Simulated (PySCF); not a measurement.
PySCF input for Ga(H)(OH)2(OH2) (GaH₅O₃), SMILES O.[GaH]([OH])[OH] (of its parts, which are bonded in the computed structure), neutral, multiplicity 1, HF/def2-TZVP. Geometry optimised at ωB97X-D3(BJ)/def2-SVP. The values are those of a single conformer.

```python
import numpy as np
from pyscf import gto, scf, dft, lo
from pyscf.data import radii
from pyscf.prop.polarizability import rks as pol

mol = gto.M(
    atom='''
    Ga    0.31338824    0.35832995    0.00000001
    H     1.75698659    0.94345607    0.00000003
    O    -0.71823018    0.25414437    1.49067144
    H    -0.43716897    0.77041084    2.25125456
    O    -0.71823017    0.25414442   -1.49067145
    H    -0.43716894    0.77041092   -2.25125454
    O     0.20746572   -1.75867929   -0.00000004
    H    -0.38286359   -1.79469108   -0.77541611
    H    -0.38286360   -1.79469111    0.77541603
    ''',
    basis='def2-TZVP',
    charge=0,
    spin=0,
    symmetry=True,
    max_memory=1600,
    verbose=4,
)
mf = scf.RHF(mol).density_fit(auxbasis='def2-universal-jkfit')
mf.conv_tol = 1e-10
mf.max_cycle = 100
mf.kernel()
mf.analyze()

# [left out here: the lines that compute and print the populations, bond orders and multipoles]
```

Program output:

```
PySCF version 2.14.0

[INPUT] verbose = 4
[INPUT] num. atoms = 9
[INPUT] num. electrons = 60
[INPUT] charge = 0
[INPUT] spin (= nelec alpha-beta = 2S) = 0
[INPUT] symmetry True subgroup None
[INPUT] Mole.unit = angstrom
[INPUT] Symbol           X                Y                Z      unit          X                Y                Z       unit  Magmom
[INPUT]  1 Ga     0.313388240000   0.358329950000   0.000000010000 AA    0.592217944259   0.677145467729   0.000000018897 Bohr   0.0
[INPUT]  2 H      1.756986590000   0.943456070000   0.000000030000 AA    3.320223459633   1.782873582858   0.000000056692 Bohr   0.0
[INPUT]  3 O     -0.718230180000   0.254144370000   1.490671440000 AA   -1.357258334597   0.480263255400   2.816960763311 Bohr   0.0
[INPUT]  4 H     -0.437168970000   0.770410840000   2.251254560000 AA   -0.826129623458   1.455865490996   4.254254555078 Bohr   0.0
[INPUT]  5 O     -0.718230170000   0.254144420000  -1.490671450000 AA   -1.357258315700   0.480263349886  -2.816960782208 Bohr   0.0
[INPUT]  6 H     -0.437168940000   0.770410920000  -2.251254540000 AA   -0.826129566766   1.455865642174  -4.254254517284 Bohr   0.0
[INPUT]  7 O      0.207465720000  -1.758679290000  -0.000000040000 AA    0.392053391036  -3.323422199045  -0.000000075589 Bohr   0.0
[INPUT]  8 H     -0.382863590000  -1.794691080000  -0.775416110000 AA   -0.723507328168  -3.391474619400  -1.465324080476 Bohr   0.0
[INPUT]  9 H     -0.382863600000  -1.794691110000   0.775416030000 AA   -0.723507347065  -3.391474676092   1.465323929298 Bohr   0.0

nuclear repulsion = 315.774816443375
point group symmetry = Cs
symmetry origin: [-3.46449790e-09  2.83458916e-09 -3.77945221e-09]
symmetry axis x: [ 1.00000000e+00 -2.76370532e-09  1.00771751e-09]
symmetry axis y: [-2.76370532e-09 -1.00000000e+00  4.77993721e-09]
symmetry axis z: [-1.00771749e-09  4.77993708e-09  1.00000000e+00]
num. orbitals of irrep A' = 101
num. orbitals of irrep A" = 70
number of shells = 69
number of NR pGTOs = 278
[...]
MO #104 (A' #63), energy= 2.68985937489131 occ= 0
MO #105 (A' #64), energy= 2.70075951006693 occ= 0
MO #106 (A' #65), energy= 2.70971524171089 occ= 0
MO #107 (A" #42), energy= 2.72934123526296 occ= 0
MO #108 (A" #43), energy= 2.79101002600874 occ= 0
MO #109 (A' #66), energy= 2.79482071825481 occ= 0
MO #110 (A' #67), energy= 2.8205694515895 occ= 0
MO #111 (A" #44), energy= 2.84548802604012 occ= 0
MO #112 (A" #45), energy= 2.95056656625401 occ= 0
MO #113 (A' #68), energy= 3.00370429124074 occ= 0
MO #114 (A' #69), energy= 3.06334917618419 occ= 0
MO #115 (A" #46), energy= 3.10101705953834 occ= 0
MO #116 (A' #70), energy= 3.13408813732712 occ= 0
MO #117 (A' #71), energy= 3.16573241160899 occ= 0
MO #118 (A" #47), energy= 3.21044443665071 occ= 0
MO #119 (A' #72), energy= 3.22013139356638 occ= 0
MO #120 (A' #73), energy= 3.32920947306432 occ= 0
MO #121 (A" #48), energy= 3.379613482287 occ= 0
MO #122 (A' #74), energy= 3.44542930136448 occ= 0
MO #123 (A' #75), energy= 3.68003084534564 occ= 0
MO #124 (A" #49), energy= 3.79631928217295 occ= 0
MO #125 (A' #76), energy= 4.02702398106669 occ= 0
MO #126 (A' #77), energy= 4.13567524628056 occ= 0
MO #127 (A" #50), energy= 4.18689407662845 occ= 0
MO #128 (A' #78), energy= 4.32938351707043 occ= 0
MO #129 (A" #51), energy= 4.35997454197459 occ= 0
MO #130 (A' #79), energy= 4.45675934967319 occ= 0
MO #131 (A" #52), energy= 4.747276071274 occ= 0
MO #132 (A' #80), energy= 5.48445569026225 occ= 0
MO #133 (A' #81), energy= 5.60949207484999 occ= 0
MO #134 (A" #53), energy= 5.61237060302152 occ= 0
MO #135 (A' #82), energy= 5.61793350562945 occ= 0
MO #136 (A" #54), energy= 5.62976019886653 occ= 0
MO #137 (A' #83), energy= 5.64050465792295 occ= 0
MO #138 (A' #84), energy= 5.66286153606696 occ= 0
MO #139 (A' #85), energy= 5.68787763959639 occ= 0
MO #140 (A" #55), energy= 5.70898527923561 occ= 0
MO #141 (A" #56), energy= 5.75355986974398 occ= 0
MO #142 (A" #57), energy= 5.82685783857811 occ= 0
MO #143 (A' #86), energy= 5.82945686472792 occ= 0
MO #144 (A" #58), energy= 5.8659264385549 occ= 0
MO #145 (A" #59), energy= 5.89810512024741 occ= 0
MO #146 (A' #87), energy= 5.91717591082668 occ= 0
MO #147 (A' #88), energy= 5.95885862066218 occ= 0
MO #148 (A' #89), energy= 6.00059447800555 occ= 0
MO #149 (A" #60), energy= 6.00511334596677 occ= 0
MO #150 (A" #61), energy= 6.42898709786385 occ= 0
MO #151 (A" #62), energy= 6.72018317716925 occ= 0
MO #152 (A' #90), energy= 6.74236289006566 occ= 0
MO #153 (A' #91), energy= 6.7844417384267 occ= 0
MO #154 (A" #63), energy= 6.91528177739141 occ= 0
MO #155 (A' #92), energy= 6.91983405506931 occ= 0
MO #156 (A" #64), energy= 6.92251295126354 occ= 0
MO #157 (A' #93), energy= 6.92895475654683 occ= 0
MO #158 (A' #94), energy= 7.01866231713014 occ= 0
MO #159 (A" #65), energy= 7.08414230194022 occ= 0
MO #160 (A' #95), energy= 7.10536614818363 occ= 0
MO #161 (A' #96), energy= 7.14289133204248 occ= 0
MO #162 (A" #66), energy= 7.20856666632351 occ= 0
MO #163 (A' #97), energy= 7.39034519151118 occ= 0
MO #164 (A" #67), energy= 7.39548190561236 occ= 0
MO #165 (A' #98), energy= 7.45137355393302 occ= 0
MO #166 (A" #68), energy= 7.47748953386976 occ= 0
MO #167 (A' #99), energy= 7.57326223018372 occ= 0
MO #168 (A" #69), energy= 7.57915855013866 occ= 0
MO #169 (A' #100), energy= 44.9722283206543 occ= 0
MO #170 (A" #70), energy= 45.098418639715 occ= 0
MO #171 (A' #101), energy= 45.1077205856751 occ= 0
 ** Mulliken pop on meta-lowdin orthogonal AOs  **
 ** Mulliken pop  **
pop of  0 Ga 1s           1.99997
pop of  0 Ga 2s           1.99973
pop of  0 Ga 3s           1.99596
pop of  0 Ga 4s           0.75827
pop of  0 Ga 5s           0.00328
pop of  0 Ga 6s           0.00090
pop of  0 Ga 2px          1.99998
pop of  0 Ga 2py          1.99998
pop of  0 Ga 2pz          1.99998
pop of  0 Ga 3px          1.99986
pop of  0 Ga 3py          1.99978
pop of  0 Ga 3pz          1.99983
pop of  0 Ga 4px          0.55715
pop of  0 Ga 4py          0.28330
pop of  0 Ga 4pz          0.33173
pop of  0 Ga 5px          0.01116
pop of  0 Ga 5py          0.00314
pop of  0 Ga 5pz          0.00736
pop of  0 Ga 6px          0.00041
pop of  0 Ga 6py          0.00030
pop of  0 Ga 6pz          0.00024
pop of  0 Ga 3dxy         1.99962
pop of  0 Ga 3dyz         1.99983
pop of  0 Ga 3dz^2        1.99937
pop of  0 Ga 3dxz         1.99889
pop of  0 Ga 3dx2-y2      1.99925
pop of  0 Ga 4dxy         0.00195
pop of  0 Ga 4dyz         0.00313
pop of  0 Ga 4dz^2        0.00558
pop of  0 Ga 4dxz         0.00458
pop of  0 Ga 4dx2-y2      0.00320
pop of  0 Ga 5dxy         0.00128
pop of  0 Ga 5dyz         0.00332
pop of  0 Ga 5dz^2        0.00275
pop of  0 Ga 5dxz         0.00172
pop of  0 Ga 5dx2-y2      0.00168
pop of  0 Ga 6dxy         0.00015
pop of  0 Ga 6dyz         0.00073
pop of  0 Ga 6dz^2        0.00031
pop of  0 Ga 6dxz         0.00021
pop of  0 Ga 6dx2-y2      0.00038
pop of  0 Ga 4f-3         0.00061
pop of  0 Ga 4f-2         0.00074
pop of  0 Ga 4f-1         0.00122
pop of  0 Ga 4f+0         0.00146
pop of  0 Ga 4f+1         0.00091
pop of  0 Ga 4f+2         0.00022
pop of  0 Ga 4f+3         0.00038
pop of  1 H 1s            1.14403
pop of  1 H 2s            0.00150
pop of  1 H 3s            0.00136
pop of  1 H 2px           0.00254
pop of  1 H 2py           0.00043
pop of  1 H 2pz           0.00006
pop of  2 O 1s            1.99999
pop of  2 O 2s            1.65900
pop of  2 O 3s            0.00271
pop of  2 O 4s            0.00095
pop of  2 O 5s            0.00005
pop of  2 O 2px           1.84358
pop of  2 O 2py           1.78926
pop of  2 O 2pz           1.51832
pop of  2 O 3px           0.00688
pop of  2 O 3py           0.00647
pop of  2 O 3pz           0.00333
pop of  2 O 4px           0.00139
pop of  2 O 4py           0.00117
pop of  2 O 4pz           0.00141
pop of  2 O 3dxy          0.00196
pop of  2 O 3dyz          0.00208
pop of  2 O 3dz^2         0.00053
pop of  2 O 3dxz          0.00234
pop of  2 O 3dx2-y2       0.00146
pop of  2 O 4dxy          0.00015
pop of  2 O 4dyz          0.00005
pop of  2 O 4dz^2         0.00007
pop of  2 O 4dxz          0.00017
pop of  2 O 4dx2-y2       0.00011
pop of  2 O 4f-3          0.00001
pop of  2 O 4f-2          0.00012
pop of  2 O 4f-1          0.00028
pop of  2 O 4f+0          0.00009
pop of  2 O 4f+1          0.00016
pop of  2 O 4f+2          0.00010
pop of  2 O 4f+3          0.00002
pop of  3 H 1s            0.65025
pop of  3 H 2s            0.00687
pop of  3 H 3s            0.00495
pop of  3 H 2px           0.00161
pop of  3 H 2py           0.00159
pop of  3 H 2pz           0.00112
pop of  4 O 1s            1.99999
pop of  4 O 2s            1.65900
pop of  4 O 3s            0.00271
pop of  4 O 4s            0.00095
pop of  4 O 5s            0.00005
pop of  4 O 2px           1.84358
pop of  4 O 2py           1.78926
pop of  4 O 2pz           1.51832
pop of  4 O 3px           0.00688
pop of  4 O 3py           0.00647
pop of  4 O 3pz           0.00333
pop of  4 O 4px           0.00139
pop of  4 O 4py           0.00117
pop of  4 O 4pz           0.00141
pop of  4 O 3dxy          0.00196
pop of  4 O 3dyz          0.00208
pop of  4 O 3dz^2         0.00053
pop of  4 O 3dxz          0.00234
pop of  4 O 3dx2-y2       0.00146
pop of  4 O 4dxy          0.00015
pop of  4 O 4dyz          0.00005
pop of  4 O 4dz^2         0.00007
pop of  4 O 4dxz          0.00017
pop of  4 O 4dx2-y2       0.00011
pop of  4 O 4f-3          0.00001
pop of  4 O 4f-2          0.00012
pop of  4 O 4f-1          0.00028
pop of  4 O 4f+0          0.00009
pop of  4 O 4f+1          0.00016
pop of  4 O 4f+2          0.00010
pop of  4 O 4f+3          0.00002
pop of  5 H 1s            0.65025
pop of  5 H 2s            0.00687
pop of  5 H 3s            0.00495
pop of  5 H 2px           0.00161
pop of  5 H 2py           0.00159
pop of  5 H 2pz           0.00112
pop of  6 O 1s            1.99999
pop of  6 O 2s            1.62081
pop of  6 O 3s            0.00174
pop of  6 O 4s            0.00107
pop of  6 O 5s            0.00005
pop of  6 O 2px           1.69201
pop of  6 O 2py           1.87849
pop of  6 O 2pz           1.39428
pop of  6 O 3px           0.00115
pop of  6 O 3py           0.00286
pop of  6 O 3pz           0.00446
pop of  6 O 4px           0.00173
pop of  6 O 4py           0.00169
pop of  6 O 4pz           0.00131
pop of  6 O 3dxy          0.00151
pop of  6 O 3dyz          0.00013
pop of  6 O 3dz^2         0.00064
pop of  6 O 3dxz          0.00668
pop of  6 O 3dx2-y2       0.00319
pop of  6 O 4dxy          0.00009
pop of  6 O 4dyz          0.00005
pop of  6 O 4dz^2         0.00004
pop of  6 O 4dxz          0.00014
pop of  6 O 4dx2-y2       0.00015
pop of  6 O 4f-3          0.00002
pop of  6 O 4f-2          0.00001
pop of  6 O 4f-1          0.00005
pop of  6 O 4f+0          0.00005
pop of  6 O 4f+1          0.00062
pop of  6 O 4f+2          0.00011
pop of  6 O 4f+3          0.00007
pop of  7 H 1s            0.59744
pop of  7 H 2s            0.00741
pop of  7 H 3s            0.00577
pop of  7 H 2px           0.00084
pop of  7 H 2py           0.00125
pop of  7 H 2pz           0.00125
pop of  8 H 1s            0.59744
pop of  8 H 2s            0.00741
pop of  8 H 3s            0.00577
pop of  8 H 2px           0.00084
pop of  8 H 2py           0.00125
pop of  8 H 2pz           0.00125
 [note: PySCF takes these on meta-Lowdin orbitals]
 ** Mulliken atomic charges  **
charge of    0Ga =      1.01422
charge of    1H =     -0.14992
charge of    2O =     -0.84422
charge of    3H =      0.33361
charge of    4O =     -0.84422
charge of    5H =      0.33361
charge of    6O =     -0.61520
charge of    7H =      0.38605
charge of    8H =      0.38605
Dipole moment(X, Y, Z, Debye):  1.08726, -0.27455,  0.00000
Mulliken charges [ 0.8445 -0.132  -0.7745  0.3301 -0.7745  0.3301 -0.6291  0.4027  0.4027] spin [0. 0. 0. 0. 0. 0. 0. 0. 0.]
lowdin charges [ 0.1005 -0.127  -0.3088  0.1577 -0.3088  0.1577 -0.0906  0.2096  0.2096] spin [0. 0. 0. 0. 0. 0. 0. 0. 0.]
meta_lowdin charges [ 1.0142 -0.1499 -0.8442  0.3336 -0.8442  0.3336 -0.6152  0.3861  0.3861] spin [0. 0. 0. 0. 0. 0. 0. 0. 0.]
IAO charges [ 1.1465 -0.226  -0.8847  0.3515 -0.8847  0.3515 -0.6591  0.4025  0.4025] spin [0. 0. 0. 0. 0. 0. 0. 0. 0.]
bond order Ga1-H2: Mayer 0.970, Wiberg (Lowdin) 0.949
bond order Ga1-O3: Mayer 0.869, Wiberg (Lowdin) 1.359
bond order O3-H4: Mayer 0.889, Wiberg (Lowdin) 1.066
bond order Ga1-O5: Mayer 0.869, Wiberg (Lowdin) 1.359
bond order O5-H6: Mayer 0.889, Wiberg (Lowdin) 1.066
bond order Ga1-O7: Mayer 0.315, Wiberg (Lowdin) 0.622
bond order O7-H8: Mayer 0.829, Wiberg (Lowdin) 0.994
bond order O7-H9: Mayer 0.829, Wiberg (Lowdin) 0.994
dipole / D [ 1.0873 -0.2745  0.    ] traceless quadrupole (Buckingham) / D A [[-10.3942   3.959   -0.    ]
 [  3.959    5.716    0.    ]
 [ -0.       0.       4.6783]]
ESP charges [ 1.0843 -0.2901 -0.8657  0.3847 -0.8657  0.3847 -0.7555  0.4616  0.4616]
Isotropic polarizability 35.6082474426
Polarizability anisotropy 4.49966002551
 [note: PySCF takes this from the diagonal elements alone (34.76, 33.54, 38.52 bohr^3); in this frame the tensor also has xy = 2.63 bohr^3, so the true, rotation-invariant anisotropy is larger]
```

The calculation finished and met its thresholds.
